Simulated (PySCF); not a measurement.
Isomers C4H10FNSi3:

A. `[SiH2](/C(=C(\C#N)[SiH3])C[SiH3])F`
B. SMILES N#C[SiH2]/C([SiH2][SiH2]C)=C/F
C. SMILES N#C[C@@H]1C[SiH2][SiH2][C@@H](F)[SiH2]1

Spectrum 1. 1H NMR (400 MHz, computed): δ 7.13 (m, 1H), 4.69 (s, 2H), 4.41 (t, 2H), 4.04 (m, 2H), 0.34 (t, 3H). 13C{1H} NMR (computed): δ 172.0 (CH), 123.2 (C), 105.3 (C), -8.4 (CH3).

Spectrum 2. 1H NMR (400 MHz, computed): δ 5.66 (m, 1H), 4.64 (m, 1H), 4.26 (m, 1H), 4.23 (m, 1H), 4.23 (m, 1H), 4.10 (m, 1H), 4.03 (m, 1H), 2.11 (m, 1H), 1.94 (m, 1H), 1.26 (m, 1H). 13C{1H} NMR (computed): δ 126.7 (C), 82.0 (CH), 14.0 (CH2), 6.9 (CH).

Spectrum 3. 1H NMR (400 MHz, computed): δ 5.50 (m, 2H), 4.35 (s, 3H), 4.05 (t, 3H), 2.50 (q, 2H). 13C{1H} NMR (computed): δ 191.9 (C), 123.8 (C), 115.9 (C), 26.5 (CH2).

Calculated, not measured (PySCF 2.14.0 with density-fitted response routines): NMR shieldings at PBE0/pcSseg-1/GIAO, structure optimised with GFN2-xTB. Equivalent nuclei averaged, no solvent, non-relativistic Hamiltonian, a single conformation.

Scale: 1H, 13C vs TMS (reference shieldings calculated alike). Splittings of carbon signals by F and P are missing where no couplings were computed. Where no couplings were computed, multiplicities follow the n + 1 count of equivalent neighbours, and m marks all less simple cases (inequivalent or close neighbours, rings, F or P nearby). Shifts are as computed. Against solution values, carbons near 30 ppm lie about +3 ppm off and those near 130 ppm about +5 ppm. Of 1309 compounds with measured shifts, 239 miss one by over three times the rms of a fit or turn the order of signals round; such compounds aren't used in these exercises.

Question: Match each spectrum to its structure.

Answer: 1–B, 2–C, 3–A.

- Spectrum 1 (B): 4 13C signals; δC 123.2 is a nitrile carbon; δC 105.3 is a fully substituted alkene carbon.
- Spectrum 2 (C): 4 13C signals; δC 126.7 is a nitrile carbon; δC 82.0 is an sp3 CH bonded to F and 2 Si.
- Spectrum 3 (A): 4 13C signals; δC 123.8 is a nitrile carbon; δC 115.9 is a fully substituted alkene carbon.

Run times: 3 timed runs behind this (PBE0/pcSseg-1 NMR shielding; inputs of 19 atoms) took 50 to 89 s of wall time each, on one thread of Arm Neoverse N1 or Arm Neoverse V1. The hosts were shared with other jobs.
